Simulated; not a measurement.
## Energy profile

The step: C₂H₇BClN ([CH3][NH][B]([CH3])[Cl]) → CH₃BClN ([CH3][N][B][Cl]) + CH₄; bonds formed: C2–H5; bonds broken: B1–C2, N3–H5 (atoms numbered as in the saddle structure below).

B1  (0.647, -0.122, -0.077)
C2  (0.894, 1.662, -0.389)
N3  (-0.634, -0.366, 0.150)
C4  (-1.359, -1.564, 0.442)
H5  (-0.163, 1.022, -0.132)
Cl6  (2.201, -0.958, -0.178)
H7  (1.612, 1.886, 0.396)
H8  (0.175, 2.495, -0.412)
H9  (1.350, 1.611, -1.374)
H10  (-0.720, -2.455, 0.470)
H11  (-2.140, -1.731, -0.307)
H12  (-1.863, -1.479, 1.410)
(Å)

Electronic energies by CCSD(T) at an estimated basis limit (MP2 extrapolated from triple and quadruple zeta, plus CCSD(T) − MP2 in triple zeta), on PBE0-D4/def2-TZVP structures; C₂H₇BClN, closed shell; no counterpoise correction. Basis: def2-TZVPP and def2-QZVPP; cores frozen in the correlated methods. Extrapolation: Hartree–Fock as exp(−7.88 √X), correlation as X^−2.97.

Task: Give the profile in kcal/mol, counted from the start structure. (To be estimated.)

Result: Computed:
| point | kcal/mol |
| --- | --- |
| start structure | 0.00 |
| saddle | 83.91 |
| end structure | 38.97 |
| separated: CH₃BClN (linked as [CH3][N][B][Cl]; B1, N3, C4, Cl6, H10, H11, H12; singlet) + CH₄ (C2, H5, H7, H8, H9; singlet) | 39.95 |

T1 diagnostic: at most 0.013.

For scale, one of the runs: CCSD(T)/def2-TZVPP, 264 basis functions, launched by `dft run in.yaml --threads 8 --pin off --events-out ev --progress --plain --max-ram 19148MiB`. Time: 45 s of wall clock on 8 CPU threads of an Intel Xeon Platinum 8488C; the host was shared. Peak host memory: 6.6 GiB.
